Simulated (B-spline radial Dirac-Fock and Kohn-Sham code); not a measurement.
# X-ray lines that fill the L3 vacancy in Th²⁺

System: the Th²⁺ ion in the configuration 1s2 2s2 2p6 3s2 3p6 3d10 4s2 4p6 4d10 4f14 5s2 5p6 5d10 5f1 6s2 6p6 6d1.

Input of the calculation (task.json; shells as n, l, electrons):

```json
{"items": [{
  "Z": 90,
  "q": 2,
  "cfg": [[1, 0, 2], [2, 0, 2], [2, 1, 6], [3, 0, 2], [3, 1, 6], [3, 2, 10], [4, 0, 2], [4, 1, 6], [4, 2, 10], [4, 3, 14], [5, 0, 2], [5, 1, 6], [5, 2, 10], [5, 3, 1], [6, 0, 2], [6, 1, 6], [6, 2, 1]],
  "A": 232,
  "rrms": 5.7848,
  "do": ["binding", "quiet", "decay"],
  "holes": ["K", "L1", "L2", "L3", "M1", "M2", "M3", "M4", "M5", "N1", "N2", "N3", "N4", "N5", "N6", "N7"]
}]}
```

Run with: `python xray_run.py task.json out`

These are calculated numbers from an atomic code on a B-spline grid; the model is one-electron (LDA, Dirac) transition rates at Dirac-Fock energies.

| line | multipole | energy (eV) | width (meV) | share (%) |
| --- | --- | --- | --- | --- |
| Lℓ | E1 | 11109.1 | 142 | 4.41 |
| L3-M2 | E2 | 11462.8 | 1.80 | 0.0560 |
| L3-M3 | E2 | 12246.9 | 1.64 | 0.0507 |
| Lα2 | E1 | 12807.4 | 249 | 7.72 |
| Lα1 | E1 | 12966.1 | 2190 | 67.9 |
| Lβ6 | E1 | 14964.3 | 36.4 | 1.13 |
| Lβ15 | E1 | 15581.5 | 48.9 | 1.52 |
| Lβ2 | E1 | 15619.2 | 447 | 13.9 |
| L3-N7 | E2 | 15964.8 | 3.26 | 0.101 |
| Lβ7 | E1 | 16002.0 | 9.12 | 0.283 |
| L3-O4 | E1 | 16205.2 | 9.00 | 0.279 |
| Lβ5 | E1 | 16212.0 | 82.3 | 2.55 |
| L3-P1 | E1 | 16253.6 | 1.89 | 0.0586 |
| L3-P5 | E1 | 16301.0 | 0.938 | 0.0291 |

The listed lines hold 99.9 % of the radiative rate. The radiative width is 3.22 eV in the length form and 3.27 eV in the velocity form; the two differ because the transition energies are not eigenvalue differences of the potential that gave the orbitals.
